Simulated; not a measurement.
Values are calculated unless marked as measured or tabulated.
Correlation energies from several functionals, in hartree. Species: Sb [Kr] 4d10 5s2 5p3; Hs+ [Rn] 5f14 6d5 7s2; Si12+ [He]. Level of theory: non-relativistic Kohn-Sham, exchange-only B88, spin-polarised, spherical densities, point nucleus (a radial shooting solver on a logarithmic mesh with Libxc functionals). Every spin shell is full or empty, so the densities are truly spherical. Functionals are evaluated on that one density, not self-consistently.

functional       Sb      Hs+      Si12+
PW92        -4.8313  -11.617   -0.22140
PZ          -4.8282  -11.628   -0.22166
Wigner      -2.6476  -5.7261   -0.11034
Chachiyo    -4.7668  -11.498   -0.21923
PBEsol      -3.0559  -7.8074  -0.062385
LYP         -2.5527  -5.9379  -0.050192
P86         -3.0629  -7.8545   -0.10865
PW91        -2.9167  -7.5057  -0.064451
OP (B88)    -2.4732  -5.8493  -0.078965
TPSS        -2.7000  -7.0138  -0.048985
SCAN        -2.6985  -7.0906  -0.044574
B95         -3.2810  -8.7937  -0.081189
Tao-Mo      -2.6064  -6.8961  -0.033381

Timing: 3 timed runs behind this took 0.06 to 0.38 s of wall time each, on one thread (processor not recorded).
